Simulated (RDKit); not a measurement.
A run for RDKit: UFF on H4SSi2 (SMILES [SiH3][Si]S), a point of a torsion scan.

```python
from rdkit import Chem
from rdkit.Chem import AllChem, rdDetermineBonds

blocks = [
'''7

Si    0.97654363   -0.18965651   -0.00212359
Si   -0.54491595    1.53193537   -0.14990590
S    -2.38781713    0.67619629   -0.98438351
H     0.96654417   -1.47568459   -0.72006716
H     2.26315675    0.43205826   -0.35313419
H     1.06350816   -0.55343921    1.42116411
H    -2.04162817   -0.58862738   -1.18824841
''',
]
mol = None
for b in blocks:
    f = Chem.MolFromXYZBlock(b)
    rdDetermineBonds.DetermineBonds(f, charge=0)
    mol = f if mol is None else Chem.CombineMols(mol, f)
Chem.SanitizeMol(mol)
print(Chem.MolToSmiles(Chem.RemoveHs(mol)))
ff = AllChem.UFFGetMoleculeForceField(mol, vdwThresh=100.0, ignoreInterfragInteractions=False)
e = ff.CalcEnergy()
print(f'UFF energy {e:.6f} kcal/mol')
```

Output:

```
UFFTYPER: Warning: hybridization set to SP3 for atom 1
UFFTYPER: Unrecognized charge state for atom: 1
[H]/[S+]=[Si-]\[SiH3]
UFF energy 92.556191 kcal/mol
```

The run finished, but the energy can't be trusted. Bond perception turned the neutral silylene into a zwitterion with an S⁺=Si⁻ double bond, and UFF has no parameters for that charge state of silicon (atom 1), as the log warns.

Cost: about 0.020 core-seconds (a rough figure).
